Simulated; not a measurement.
Values are calculated unless marked as measured or tabulated.
Valence configurations of the radon ion Rn+. Level of theory: scalar-relativistic Kohn-Sham, PBEsol, spin-polarised, spherical densities, point nucleus; open shells are filled with parallel spins first (spin-orbit coupling, left out, can overturn this in heavy ions) (a radial shooting solver on a logarithmic mesh with Libxc functionals). Order these by energy: [Hg] 6p5; [Xe] 4f13.5 5d10 6s2 6p5.5; [Xe] 4f14 5d10 6s1 6p6; [Xe] 4f14 5d10 6s1.5 6p5.5; [Xe] 4f14 5d9 6s2 6p6; [Xe] 4f14 5d9.5 6s2 6p5.5; [Xe] 4f13 5d10 6s2 6p6.

Answer. From the lowest, in eV above it: [Hg] 6p5 0.000; [Xe] 4f14 5d10 6s1.5 6p5.5 7.474; [Xe] 4f14 5d10 6s1 6p6 14.984; [Xe] 4f14 5d9.5 6s2 6p5.5 20.324; [Xe] 4f14 5d9 6s2 6p6 41.414; [Xe] 4f13.5 5d10 6s2 6p5.5 107.72; [Xe] 4f13 5d10 6s2 6p6 220.47. NIST lists [Hg] 6p5 as the ground configuration; this level of theory agrees among the configurations tried. The energies are those of spherical high-spin densities, not of single terms.

Cost: 7 timed runs behind this took 0.47 to 0.57 s of wall time each (median 0.53 s), on one thread (processor not recorded).
